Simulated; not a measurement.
All-electron atom: Lr in [Rn] 5f14 7s2 7p1.

Calculated with a radial shooting solver on a logarithmic mesh with Libxc functionals: scalar-relativistic Kohn-Sham, LDA (Slater exchange, Perdew-Wang correlation), spin-unpolarised, spherical densities, point nucleus.

Energy parts (eV):
total: -1021274.65
kinetic: 1279167.98
electron-nucleus: -2658155.82
Hartree: 373084.54
exchange-correlation: -15371.35

Orbitals (lengths in bohr, moments of r in powers of bohr; r(max) is where P^2 peaks):
\begin{tabular}{lrrrrrr}
orbital & occ. & eigenvalue (eV) & <r^4> & <r> & r(max) & <1/r> \\ \hline
1s & 2 & -154241.0 & 1.034e-07 & 0.01138 & 0.006458 & 154.7 \\
2s & 2 & -30181.52 & 0.00001332 & 0.04778 & 0.04004 & 36.44 \\
2p & 6 & -23824.59 & 0.00001405 & 0.04635 & 0.03567 & 27.98 \\
3s & 2 & -7884.118 & 0.0004702 & 0.1239 & 0.1145 & 13.21 \\
3p & 6 & -6166.242 & 0.0006266 & 0.1312 & 0.1206 & 10.89 \\
3d & 10 & -4949.501 & 0.0004933 & 0.1202 & 0.09920 & 9.950 \\
4s & 2 & -2136.159 & 0.009017 & 0.2655 & 0.2539 & 5.787 \\
4p & 6 & -1578.953 & 0.01354 & 0.2919 & 0.2779 & 4.885 \\
4d & 10 & -1115.547 & 0.01654 & 0.3014 & 0.2803 & 4.400 \\
4f & 14 & -655.6782 & 0.01622 & 0.2898 & 0.2383 & 4.059 \\
5s & 2 & -502.5766 & 0.1416 & 0.5339 & 0.5129 & 2.700 \\
5p & 6 & -321.8250 & 0.2481 & 0.6102 & 0.5787 & 2.263 \\
5d & 10 & -160.5807 & 0.4698 & 0.7020 & 0.6430 & 1.905 \\
6s & 2 & -74.0005 & 3.371 & 1.169 & 1.068 & 1.142 \\
6p & 6 & -32.6209 & 9.960 & 1.504 & 1.315 & 0.8607 \\
5f & 14 & -14.4732 & 3.104 & 0.9912 & 0.7632 & 1.346 \\
7s & 2 & -6.8095 & 235.9 & 3.290 & 2.794 & 0.3810 \\
7p & 1 & -1.9900 & 1586 & 5.181 & 4.248 & 0.2395 \\
\end{tabular}

The highest occupied level is 7p at -1.990 eV. The density falls to 0.001 e/bohr^3 at r = 5.25 bohr. For comparison, the ionisation energy in NIST's Atomic Spectra Database is 4.96 eV (measured). In exact Kohn-Sham theory the highest level is minus the ionisation energy, but local and semilocal functionals leave it too shallow, through self-interaction and a potential that decays too fast; potentials with the right tail come closer. Summed over all electrons, <r^2> = 102.8 bohr^2, which gives a Langevin (diamagnetic) susceptibility term of -81.4 x 10^-6 cm^3/mol.

Beside tabulated values, note that spin-unpolarised runs miss the spin-polarisation part of the exchange energy of open shells, and scalar-relativistic runs lack spin-orbit coupling.

The calculation behind this took 0.21 s of wall time on one thread (processor not recorded).
